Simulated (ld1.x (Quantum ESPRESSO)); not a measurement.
## PBE ultrasoft dataset for Cl, non-relativistic all-electron reference.

Input for ld1.x (Quantum ESPRESSO) 7.5:

```
&input
   title='Cl', zed=17., rel=0, dft='PBE', iswitch=3,
   config='[Ne] 3s1.5 3p5.5',
   nld=2, rlderiv=1.60, eminld=-4.0, emaxld=5.0, deld=0.02
 /
 &inputp
   pseudotype=3, tm=.true., lloc=-1, rcloc=0.85,
   nlcc=.true.,
   which_augfun='PSQ', rmatch_augfun=0.80,
   file_pseudopw='Cl.UPF', file_wfcaegen='ae.wfc', file_wfcncgen='nc.wfc', file_beta='beta', file_chi='chi', file_wfcusgen='us.wfc'
 /
4
3S  1  0   1.50   0.00  1.20  1.45  0.0
3S  1  0   0.00   3.35  1.20  1.45  0.0
3P  2  1   5.50   0.00  0.90  1.15  0.0
3P  2  1   0.00   1.25  0.90  1.15  0.0
 &test
   configts(1)='3s1.5 3p5.5'
 /
```

Command:

```bash
ld1.x < Cl.in > Cl.out
```

Resulting log (shortened: banner, matrices, multipoles, cross overlaps and the repeated all-electron block are left out):

```
Program LD1 v.7.5
     --------------------------- All-electron run ----------------------------

     Cl

     atomic number is 17.00
     dft =PBE   lsd =0 sic =0 latt =0  beta=0.20 tr2=1.0E-14
     Exchange-correlation= PBE
                           (   1   4   3   4   0   0   0)
     mesh =1157 r(mesh) = 101.16842 a.u. xmin = -7.00 dx = 0.01250
     1 Ry =  13.60569312 eV

     n l     nl                  e(Ry)          e(Ha)          e(eV)
     1 0     1S 1( 2.00)      -201.4721      -100.7361     -2741.1677
     2 0     2S 1( 2.00)       -18.4959        -9.2480      -251.6500
     2 1     2P 1( 6.00)       -14.1291        -7.0645      -192.2360
     3 0     3S 1( 1.50)        -1.5328        -0.7664       -20.8544
     3 1     3P 1( 5.50)        -0.6527        -0.3264        -8.8807

     final scf error:  2.7E-15 reached in  29 iterations

     Etot =    -919.487951 Ry,    -459.743976 Ha,  -12510.270893 eV

     Ekin =     918.359178 Ry,     459.179589 Ha,   12494.913149 eV
     Encl =   -2187.214633 Ry,   -1093.607317 Ha,  -29758.571092 eV
     Eh   =     405.248069 Ry,     202.624035 Ha,    5513.680871 eV
     Exc  =     -55.880565 Ry,     -27.940283 Ha,    -760.293821 eV

     normalization and overlap integrals

     s(1S/1S) =  1.000000  <r> =   0.0914  <r2> =    0.0112  r(max) =   0.0596
     s(2S/2S) =  1.000000  <r> =   0.4463  <r2> =    0.2366  r(max) =   0.3649
     s(2P/2P) =  1.000000  <r> =   0.4076  <r2> =    0.2069  r(max) =   0.3025
     s(3S/3S) =  1.000000  <r> =   1.5369  <r2> =    2.7488  r(max) =   1.2895
     s(3P/3P) =  1.000000  <r> =   1.8311  <r2> =    4.0409  r(max) =   1.4252

     ------------------------ End of All-electron run ------------------------

     --------------------- Generating US pseudopotential ---------------------

      Generating local potential from pseudized AE potential:
      Matching radius rcloc =   0.8500

      Local pseudo, rcloc= 0.854 Estimated cut-off energy=    33.03 Ry

      Computing core charge for nlcc:

       r > 0.79 : true rho core
       r < 0.79 : rho core = a sin(br)/r    a=   7.59  b=   3.40

      Integrated core pseudo-charge :   2.27
      Wfc-us  3S rcutus= 1.443  Estimated cut-off energy=    22.17 Ry
      Wfc-us  3S rcutus= 1.443  Estimated cut-off energy=    35.38 Ry
      Wfc-us  3P rcutus= 1.152  Estimated cut-off energy=    54.17 Ry
      Wfc-us  3P rcutus= 1.152  Estimated cut-off energy=    56.87 Ry

     Q pseudized with Bessel functions
     Expected ecutrho=     393.7108 due to l1=  1   l2=  1

     ------------------- End of pseudopotential generation -------------------

     Computing logarithmic derivative in   1.60489
     Computing logarithmic derivative in   1.60489
     Computing the partial wave expansion
     R is outside the sphere for l=    0 j= 0.00
     R is outside the sphere for l=    0 j= 0.00
     R is outside the sphere for l=    1 j= 0.00
     R is outside the sphere for l=    1 j= 0.00

     ---------------------- Testing the pseudopotential ----------------------

     Cl

     atomic number is 17.00   valence charge is  7.00
     dft =PBE   lsd =0 sic =0 latt =0  beta=0.20 tr2=1.0E-14
     mesh =1157 r(mesh) = 101.16842 xmin = -7.00 dx = 0.01250

     n l     nl             e AE (Ry)        e PS (Ry)    De AE-PS (Ry)
     1 0     3S   1( 1.50)       -1.53277       -1.53277        0.00000
     2 1     3P   1( 5.50)       -0.65272       -0.65272        0.00000

     eps = 2.4E-23  iter =  1

     Etot =    -919.487951 Ry,    -459.743976 Ha,  -12510.270893 eV
     Etotps =   -33.165607 Ry,     -16.582803 Ha,    -451.241066 eV

     Ekin =      11.289044 Ry,       5.644522 Ha,     153.595264 eV
     Encl =     -71.794946 Ry,     -35.897473 Ha,    -976.820004 eV
     Ehrt =      25.213154 Ry,      12.606577 Ha,     343.042442 eV
     Ecxc =      -9.807656 Ry,      -4.903828 Ha,    -133.439961 eV
     (Ecc =      -3.603726 Ry,      -1.801863 Ha,     -49.031188 eV)
     Epseu=      11.934798 Ry,       5.967399 Ha,     162.381192 eV

     ---------------------- End of pseudopotential test ----------------------
```

Generation and configuration tests took about 2.3 s on one core of a shared server CPU.
